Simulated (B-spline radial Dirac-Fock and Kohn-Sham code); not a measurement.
**Ionisation of each subshell: Ac**

System: the free actinium atom, configuration [Rn] 7s2 7p1 (not the ground configuration); nuclear rms radius 5.6697 fm (A = 227).

The computed values come from a radial B-spline solver: relaxed Dirac-Fock hole states (ΔSCF) with Breit and QED corrections and a finite nucleus. Correlation energy is missing from these numbers. Energies are counted from the vacuum level.

All terms are in eV, carry their sign (relaxation lowers the binding energy) and add up to the binding energy; ⟨r⟩ is the mean radius of the orbital in the initial state.

| subshell | −ε (Koopmans) | relaxation | Breit | self-energy | vacuum polarisation | binding energy | ⟨r⟩ (bohr) |
| --- | --- | --- | --- | --- | --- | --- | --- |
| K | 107518.8 | -102.09 | -427.59 | -298.73 | 71.17 | 106761.6 | 0.014 |
| L1 | 20012.3 | -61.20 | -52.01 | -47.70 | 10.89 | 19862.3 | 0.059 |
| L2 | 19247.2 | -66.82 | -86.08 | -3.38 | 1.10 | 19092.0 | 0.048 |
| L3 | 15993.3 | -61.33 | -47.13 | -4.25 | -0.34 | 15880.2 | 0.058 |
| M1 | 5072.5 | -34.51 | -10.02 | -11.17 | 2.52 | 5019.3 | 0.154 |
| M2 | 4726.6 | -36.03 | -17.06 | -1.04 | 0.28 | 4672.7 | 0.146 |
| M3 | 3975.4 | -33.02 | -8.63 | -1.08 | -0.11 | 3932.5 | 0.163 |
| M4 | 3425.0 | -36.61 | -7.42 | 0.77 | -0.12 | 3381.6 | 0.141 |
| M5 | 3271.3 | -35.61 | -4.82 | 0.37 | -0.11 | 3231.1 | 0.146 |
| N1 | 1306.3 | -15.79 | -2.15 | -2.90 | 0.66 | 1286.1 | 0.337 |
| N2 | 1151.0 | -15.91 | -3.82 | -0.19 | 0.06 | 1131.2 | 0.337 |
| N3 | 956.1 | -14.32 | -1.60 | -0.20 | -0.04 | 939.9 | 0.371 |
| N4 | 706.2 | -14.51 | -1.09 | 0.25 | -0.04 | 690.8 | 0.370 |
| N5 | 669.7 | -14.03 | -0.48 | 0.16 | -0.04 | 655.3 | 0.381 |
| N6 | 340.9 | -14.64 | 0.15 | 0.22 | -0.03 | 326.6 | 0.375 |
| N7 | 331.8 | -14.39 | 0.42 | 0.18 | -0.03 | 318.0 | 0.381 |
| O1 | 295.8 | -6.29 | -0.38 | -0.65 | 0.15 | 288.7 | 0.719 |
| O2 | 234.9 | -6.06 | -0.70 | 0.00 | 0.01 | 228.2 | 0.753 |
| O3 | 191.3 | -5.41 | -0.20 | 0.00 | -0.02 | 185.7 | 0.828 |
| O4 | 99.04 | -4.80 | -0.05 | 0.08 | -0.01 | 94.26 | 0.945 |
| O5 | 92.56 | -4.62 | 0.06 | 0.07 | -0.01 | 88.05 | 0.974 |
| P1 | 52.81 | -2.04 | -0.04 | -0.11 | 0.03 | 50.64 | 1.619 |
| P2 | 33.53 | -1.94 | -0.09 | 0.02 | 0.00 | 31.51 | 1.805 |
| P3 | 25.97 | -1.64 | -0.01 | 0.02 | -0.01 | 24.33 | 2.026 |
| Q1 | 6.58 | -0.31 | 0.00 | -0.01 | 0.00 | 6.26 | 4.341 |
| Q2,3 | 3.56 | -0.10 | 0.00 | 0.00 | 0.00 | 3.46 | 6.176 |

For the deepest level, K (1s), the Breit terms make up -0.401 % of the binding energy, QED -0.213 % and orbital relaxation -0.096 %.
